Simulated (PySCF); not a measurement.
## Fine-structure interval along the 13-electron series

Calculated with PySCF 2.14 and a two-component X2C-1e Hamiltonian (Gaussian nucleus, no Breit or QED terms), each ion in its own even-tempered basis scaled to its charge; GMP2 freezes 1s2 and drops the highest virtual spinors. Values in cm⁻¹.

```csv
ion,configuration,GHF (screened spin-orbit),GMP2 (screened spin-orbit),GHF (bare spin-orbit)
Es⁸⁶⁺,[Ne] 3s2 3p1,12524000,12513000,12849000
Md⁸⁸⁺,[Ne] 3s2 3p1,13913000,13902000,14272000
```

Q: Fill in the row of Fm⁸⁷⁺.

A: configuration: [Ne] 3s2 3p1; GHF (screened spin-orbit): 13202000; GMP2 (screened spin-orbit): 13190000; GHF (bare spin-orbit): 13543000.
